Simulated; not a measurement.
Series MnX2(chelate) tetrahedral: gap (eV) at several levels, gas phase, relaxed structures. HOMO and LUMO are taken over both spins. Names give formal oxidation states. The structures are stationary points that may keep the symmetry of their start.

```json
{"species": "Mn(dadMe)Br2 (C4H8Br2MnN2)", "state": "sextet", "geometry": "PBE-D4/def2-SVP", "PBE-D4/def2-SVP": "0.67", "PBE-D4/def2-TZVP": "0.69", "r2SCAN-D4/def2-TZVP": "1.05", "PBE0-D4/def2-TZVP": "2.60"}
{"species": "Mn(bpy)Cl2 (C10H8Cl2MnN2)", "state": "sextet", "geometry": "PBE-D4/def2-SVP", "PBE-D4/def2-SVP": "0.73", "PBE-D4/def2-TZVP": "0.80", "r2SCAN-D4/def2-TZVP": "1.18", "PBE0-D4/def2-TZVP": "3.00"}
{"species": "Mn(bpy)Br2 (C10H8Br2MnN2)", "state": "sextet", "geometry": "PBE-D4/def2-SVP", "PBE-D4/def2-SVP": "0.82", "PBE-D4/def2-TZVP": "0.91", "r2SCAN-D4/def2-TZVP": "1.31", "PBE0-D4/def2-TZVP": "3.04"}
```

**Question.** Estimate the column for PBE0-D4/def2-SVP.

**Answer.** Mn(dadMe)Br2 (C4H8Br2MnN2) 2.51; Mn(bpy)Cl2 (C10H8Cl2MnN2) 2.80; Mn(bpy)Br2 (C10H8Br2MnN2) 2.86.

Over the 3 species that have every level, the mean is 0.74 at PBE-D4/def2-SVP, 0.80 at PBE-D4/def2-TZVP, 1.18 at r2SCAN-D4/def2-TZVP, 2.72 at PBE0-D4/def2-SVP, 2.88 at PBE0-D4/def2-TZVP. Orbital gaps grow with the share of exact exchange and aren't one observable across functionals.

Timing: 26 timed runs behind this (inputs of 17 to 23 atoms) needed 3.5 to 81 s of wall time each (median 10 s), on 2 to 4 threads of AMD EPYC 7R13 or Arm Neoverse V2, plus one NVIDIA H100 GPU for 18 of the runs. The hosts and some GPUs were shared, and the program was a development build.
